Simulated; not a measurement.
Pr III, configuration [Kr] 4d10 4f3 5s2 5p4 6s2 (not the ground configuration).

Calculated with a radial shooting solver on a logarithmic mesh with Libxc functionals: Dirac Kohn-Sham, SOGGA, spin-unpolarised, spherical densities, point nucleus; open shells fill j = l - 1/2 first.

Energy parts (eV):
part                      energy
total                 -251338.66
kinetic                270362.56
electron-nucleus      -612221.68
Hartree                 96288.80
exchange-correlation    -5768.34

Orbitals (lengths in bohr, moments of r in powers of bohr):
orbital  occ.  eigenvalue (eV)      <r^4>      <r^2>  small-component weight
1s1/2       2        -41784.03  1.647e-06  0.0007899                4.78e-02
2s1/2       2        -6738.239  0.0002692    0.01248                1.04e-02
2p1/2       2        -6370.207  0.0001689   0.009134                1.04e-02
2p3/2       4        -5888.245  0.0002123    0.01039                9.80e-03
3s1/2       2        -1470.728    0.01088    0.08472                3.21e-03
3p1/2       2        -1314.171    0.01008    0.07966                3.15e-03
3p3/2       4        -1218.685    0.01198    0.08711                2.97e-03
3d3/2       4        -945.3514   0.009073    0.07096                2.85e-03
3d5/2       6        -924.7608   0.009574    0.07306                2.80e-03
4s1/2       2        -309.9354     0.2796     0.4380                9.92e-04
4p1/2       2        -251.3787     0.3271     0.4671                9.23e-04
4p3/2       4        -230.8185     0.3878     0.5086                8.63e-04
4d3/2       4        -134.6655     0.5977     0.6051                7.13e-04
4d5/2       6        -131.0606     0.6313     0.6218                6.97e-04
4f5/2       3         -23.1148      5.179      1.428                3.63e-04
4f7/2       0         -22.7417      5.408      1.458                3.58e-04
5s1/2       2         -60.1632      8.597      2.433                2.23e-04
5p1/2       2         -43.9037      13.58      3.012                1.82e-04
5p3/2       2         -40.7784      16.23      3.293                1.68e-04
6s1/2       2         -16.5720      241.2      13.11                4.86e-05

The highest occupied level is 6s1/2 at -16.572 eV. The configuration is held as typed, so some empty levels lie below it. The density falls to 0.001 e/bohr^3 at r = 4.78 bohr. Summed over all electrons, <r^2> = 59.46 bohr^2, which gives a Langevin (diamagnetic) susceptibility term of -47.1 x 10^-6 cm^3/mol.

The run behind this took 0.15 s on one thread (processor not recorded).
